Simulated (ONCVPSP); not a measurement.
Ge (Z = 32): ONCV pseudisation with PBEsol, scalar-relativistic reference atom.

Ge (Z = 32), optimised norm-conserving Vanderbilt (ONCV), made with ONCVPSP 4.0.1 (PBEsol, scalar-relativistic). Core [Ar], reference 3d10 4s2 4p2. Waves: 4s: rc 1.40 bohr, ncon 3, nbas 7, qcut 3.7 1/bohr, 2 projectors, debl 3.5 Ha; 4p: rc 2.10 bohr, ncon 4, nbas 7, qcut 3.3 1/bohr, 2 projectors, debl 3.3 Ha; 3d: rc 1.05 bohr, ncon 3, nbas 7, qcut 13.8 1/bohr, 1 projector. Local part: polynomial inside 0.85 bohr (lpopt 5, dvloc0 2 Ha). Core correction: Teter function, fcfact 3.5, rcfact 1.1.

Calculated quality:

```json
{
 "Cutoffs needed": "81 Ha and 89 Ha (the cutoffs (Ha) at which the residual kinetic energy of the hardest occupied pseudo-wave falls to 1 and 0.1 mHa per electron)",
 "Ghost test": "no bound ghost flagged; GHOST(+) flagged for p at 126.9 eV",
 "Configuration tests": "3 of 4 tests not solved or not reliable",
 "rms error of d²Exc/dni dnj": "6.43 mHa without and 5.08 mHa with the model core"
}
```

Generation and tests took about 2.3 s on one core of a shared server CPU.
